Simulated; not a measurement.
Reactions of CH$_{5}$AlF$_{2}$OSi (`F[SiH](F)C[O][AlH2]`).

Isolated molecules relaxed with PBE0-D4/def2-TZVP; ΔE leaves out vibrations. CBS: MP2 limit from def2 TZ/QZ plus the TZ coupled-cluster correction, frozen cores. This one scheme is used for every species. Double bonds are as drawn, so ΔE can hold a change between cis and trans. DFT in def2-TZVPP. Each species was taken in one conformer, which may not be the lowest. Close contacts that the SMILES don't draw, and that count in the energies: Cl···Al 2.46 Å in `[AlH2][C]1(Cl)C[SiH2]1`; Cl···Al 2.53 Å in `[AlH2][CH2]C(Cl)Cl`; S···Al 2.54 Å in `[AlH2][O]CS`.

| reaction | CCSD/CBS(def2) (kcal/mol) | PBE-D4 (kcal/mol) | HF/CBS(def2) (kcal/mol) | B2PLYP (kcal/mol) |
| --- | --- | --- | --- | --- |
| `F[SiH](F)C[O][AlH2]` + `ClC1C[SiH2]1` → `[AlH2][C]1(Cl)C[SiH2]1` + `OC[SiH](F)F` | 30.1 | 25.6 | 35.4 | 30.7 |
| `F[SiH](F)C[O][AlH2]` + `CC(Cl)Cl` → `[AlH2][CH2]C(Cl)Cl` + `OC[SiH](F)F` | 32.5 | 26.9 | 38.6 | 33.1 |
| `F[SiH](F)C[O][AlH2]` + `C=C` → `C=CC[SiH](F)F` + `[OH][AlH2]` | -21.1 | -20.5 | -17.7 | -20.0 |
| `F[SiH](F)C[O][AlH2]` + `O[SiH2]O[SiH2][SiH3]` → `O[SiH2]O[SiH](F)F` + `[AlH2][O]C[SiH2][SiH3]` | -8.6 | -7.8 | -8.8 | -8.3 |
| `F[SiH](F)C[O][AlH2]` + H₂ → `C[O][AlH2]` + `F[SiH2]F` | -7.7 | -4.8 | -13.1 | -8.1 |
| `F[SiH](F)C[O][AlH2]` + `CC(=N)O` → `C/C(O)=[N]\[AlH2]` + `OC[SiH](F)F` | 12.7 | 10.2 | 13.7 | 12.0 |
| `F[SiH](F)C[O][AlH2]` + `C=C[SiH2]S` → `C=C[SiH2][SiH](F)F` + `[AlH2][O]CS` | 21.9 | 14.7 | 25.8 | 21.5 |
| `F[SiH](F)C[O][AlH2]` + `O/C=N/[SiH3]` → `[AlH2][O]/C=N\[SiH3]` + `OC[SiH](F)F` | 5.5 | 6.1 | 6.0 | 6.1 |
| `F[SiH](F)C[O][AlH2]` + `C=N` → `C=N[SiH](F)F` + `C[O][AlH2]` | -15.6 | -13.6 | -19.2 | -16.2 |
| `F[SiH](F)C[O][AlH2]` + `[CH3][AlH][OH]` → `[CH3][AlH][O][SiH](F)F` + `C[O][AlH2]` | -39.6 | -34.1 | -45.5 | -39.3 |

Q: Give the CCSD(T)/CBS values in the same order. (An estimate is asked.)

A: The calculation gave: 28.7, 31.2, -21.4, -8.6, -6.6, 12.3, 20.6, 5.5, -15.3, -38.8 kcal/mol.

Largest T1 diagnostic: 0.015, for `[AlH2][O]/C=N\[SiH3]`.

Wall-clock times of runs on species here (2 to 14 atoms): PBE-D4/def2-TZVPP single point (26 runs), 0.1 to 5.5 s each on 2 to 4 threads, plus one NVIDIA H100 GPU for one of the runs; PBE0-D4/def2-TZVPP single point (26 runs), 0.05 to 6 s each on 2 to 4 threads, plus one NVIDIA H100 GPU for one of the runs; CCSD(T)/def2-TZVPP single point (26 runs), 0.1 s to 17 min each on 2 to 4 threads, plus one NVIDIA H100 GPU for one of the runs; PBE0-D4/def2-TZVP vibrational analysis (15 runs), 0.15 s to 5.9 min each on 2 to 4 threads. They ran on various AMD EPYC, Arm Neoverse and Intel Xeon processors (where recorded). Some hosts and some GPUs were shared, and the program was a development build.
